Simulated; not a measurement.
Cost and result up the ladder for Al(CH2SiH3)3 (C₃H₁₅AlSi₃) (22 atoms). Total charge 0; singlet. Geometry: PBE0-D4/def2-SVP.

Cartesian coordinates in Å:
```
Al 0.318 0.029 0.150
C 0.904 0.845 -1.528
Si -0.447 0.972 -2.821
H 1.256 1.873 -1.321
H 1.749 0.280 -1.958
H -0.996 -0.385 -3.145
H -1.583 1.800 -2.301
H 0.023 1.592 -4.100
C -0.804 1.060 1.375
Si 0.155 2.049 2.645
H -1.427 1.765 0.796
H -1.482 0.377 1.918
H 1.003 1.140 3.483
H 1.079 3.013 1.964
H -0.723 2.833 3.569
C 0.802 -1.813 0.589
Si -0.353 -3.096 -0.142
H 1.821 -2.034 0.225
H 0.801 -1.941 1.686
H -1.764 -2.836 0.294
H -0.330 -3.028 -1.638
H -0.003 -4.495 0.261
```

The program on 4 threads of Arm Neoverse V2 on a shared host. Times are rough, and most runs start from the orbitals of an earlier one. PBE0-D4/def2-TZVP serves as the yardstick here, not as an exact answer. Differences are given only for rows in sets of like size (and for xTB, whose basis is part of the method), since another set adds its own error. Binding counts from free atoms at the same level (Al doublet, C triplet, Si triplet, H doublet; other spins of the atoms weren't run), without zero-point energy or a counterpoise term.

B3LYP takes the VWN-RPA correlation. Correlated methods freeze 23 core orbitals. The rows differ in basis, and correlated rows in double-zeta sets carry the largest basis error.

Correlated methods converge slowly with the basis, most of all in double-zeta sets.

```tsv
level	functions	wall time	binding energy per atom (eV)	difference from PBE0-D4/def2-TZVP (eV)
HF/6-31G	109	0.95 s	2.41	–
B3LYP-D4/6-31G	109	2.5 s	3.30	–
PBE-D4/def2-SVP	189	3 s	3.48	–
LDA (SPW92)/def2-TZVP	331	3.5 s	3.85	0.39
PBE0-D4/def2-SVP	189	4.8 s	3.47	–
PBE-D4/def2-TZVP	331	5.5 s	3.47	0.01
revPBE-D4/def2-TZVP	331	6 s	3.42	-0.04
MP2/def2-TZVP	331	10 s	3.35	-0.11
PBE0-D4/def2-TZVP	331	12 s	3.46	0.00
r2SCAN-D4/def2-TZVP	331	12 s	3.49	0.02
B3LYP-D4/def2-TZVP (with forces)	331	16 s	3.48	0.01
CCSD(T)/def2-SVP	189	78 s	3.30	–
```
